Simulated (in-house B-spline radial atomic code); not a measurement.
Configurations of Cf²⁺, with energies counted from [Rn] (5f5/2)6 (5f7/2)4. Level of theory: Dirac-Hartree-Fock, average of each configuration as written, Fermi nucleus of rms radius 5.84348 fm; calculated with an all-electron radial atomic-structure program (B-spline basis). Energies include first-order Breit, QED and recoil terms.

Occupations are held fixed; configurations that lie above the ionisation limit could autoionise.

```csv
configuration,E - E(ref) (eV),highest orbital,its <r> (bohr)
[Rn] (5f5/2)4 (5f7/2)6,3.8037,5f7/2,1.182
[Xe] 4f14 5d10 (5f5/2)2 (5f7/2)8 (5g7/2)1 6s2 (6p1/2)1 (6p3/2)4,53.163,5g7/2,9.149
[Xe] 4f14 (5d3/2)4 (5d5/2)5 (5f5/2)4 (5f7/2)6 6s2 6p6 7s1,132.96,7s1/2,3.315
[Xe] 4f14 (5d3/2)4 (5d5/2)5 (5f5/2)4 (5f7/2)6 6s2 6p6 10s1,148.35,10s1/2,15.72
[Xe] 4f14 (5d3/2)3 (5d5/2)6 (5f5/2)5 (5f7/2)5 6s2 6p6 (9p3/2)1,158.99,9p3/2,12.63
```

Order these further configurations by energy, lowest first.
A. [Rn] (5f5/2)3 (5f7/2)7
B. [Xe] 4f14 (5d3/2)3 (5d5/2)6 (5f5/2)5 (5f7/2)5 6s2 6p6 (10p3/2)1
C. [Rn] (5f5/2)1 (5f7/2)8 (6d3/2)1
D. [Rn] (5f5/2)1 (5f7/2)8 8s1
E. [Xe] 4f14 5d10 (5f5/2)6 (5f7/2)4 6s2 (6p1/2)2 (6p3/2)3 (8g9/2)1

A (4.8101 eV), C (9.4156 eV), D (17.571 eV), E (37.749 eV), B (160.44 eV).

How far above the reference does [Xe] 4f14 (5d3/2)4 (5d5/2)5 (5f5/2)5 (5f7/2)5 6s2 6p6 (9d3/2)1 lie?

145.87 eV; its least bound orbital is 9d3/2 with <r> = 15.8 bohr.

Timing: 12 timed runs behind this took 3 to 6.8 s of wall time each (median 3.3 s), on one thread (processor not recorded).
